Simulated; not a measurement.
**Relative stability**

Two relaxed structures of C₂H₅BO, singlet (PBE0-D4/def2-TZVP; forces vanish, vibrations not checked).

A:

```
9
angstrom
B 0.2535 0.8734 -0.2555
C -0.1025 0.0202 0.9924
C -0.3871 -0.6826 1.9336
O 0.0985 -0.2083 -1.5393
H 1.4070 1.2033 -0.3418
H -0.5472 1.7233 -0.5434
H -0.7998 -0.5630 -1.5038
H 0.6887 -0.9514 -1.3565
H -0.6340 -1.2807 2.7797
```

B:

```xyz
9
angstrom
B 0.2297 1.2446 0.1262
C -0.1026 -0.2524 0.1529
C 0.0804 -1.0015 -0.9479
O -0.5857 -0.8544 1.2790
H 0.6501 1.7380 -0.8748
H 0.0678 1.9176 1.1073
H -0.1433 -2.0633 -0.9671
H 0.4624 -0.5374 -1.8456
H -0.6588 -0.1912 1.9699
```

Computed with an electronic-structure code (basis: def2-TZVPP); correlated methods freeze the cores. B3LYP uses VWN-RPA correlation.

Task: Which structure is lower at CCSD(T), and by how much? (An estimate is asked for; the value comes from the calculation.)

Result: By the calculation: B, by 9.78 kcal/mol (electronic energy, against the other). By their contacts, A is C₂H₅BO ([CH][C][BH2][OH2]) and B is C₂H₅BO ([BH2][C]([CH2])[OH]).

All methods give the same order:

| method | E(B) − E(A) (kcal/mol) |
| --- | --- |
| PBE-D4 | -14.68 |
| r2SCAN-D4 | -14.12 |
| PBE0-D4 | -15.30 |
| B3LYP-D4 | -14.07 |
| wB97M-V | -11.47 |
| HF | -15.61 |
| MP2 | -6.83 |
| CCSD | -10.34 |
| CCSD(T) | -9.78 |

T1 diagnostic: at most 0.013. The restricted Hartree–Fock reference is unstable towards an unrestricted one at one or more of these structures.

Labels in which every atom is bracketed show which atoms are joined, not bond orders.

For scale, one of the runs: CCSD(T)/def2-TZVPP, 194 basis functions, launched by `dft run in.yaml --threads 2 --pin off --events-out ev --progress --plain --max-ram 4352MiB`. Time: 47 s of wall clock on 2 CPU threads of an Arm Neoverse V2; the host was shared. Peak host memory: 2.3 GiB.
